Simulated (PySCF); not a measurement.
In(H)(F)2(OMe2) (C₂H₇F₂InO), SMILES COC.[F][InH][F] (of its parts, which are bonded in the computed structure), neutral, multiplicity 1.

Geometry: PBE-D3(BJ)/def2-SVP. The def2 effective core potentials stand for the cores of In; spin–orbit coupling is left out.

Vertical ionisation energy (IE) and electron affinity (EA) in eV. Rows of orbital energies are one-electron estimates. Where ΔSCF, EOM or ADC give a negative EA the extra electron is unbound and the value depends on the basis.

```tsv
level	IE	EA
−ε(HOMO), −ε(LUMO), PBE0/def2-TZVP (PySCF)	9.02	0.98
−ε(HOMO), −ε(LUMO), PBE/def2-TZVP (PySCF)	___	___
```

Problem. What belongs in the gaps? (Estimate from the structure and the level; the computed values follow.)

Solution. 
- −ε(HOMO), −ε(LUMO), PBE/def2-TZVP (PySCF), IE: 7.38
- −ε(HOMO), −ε(LUMO), PBE/def2-TZVP (PySCF), EA: 1.93
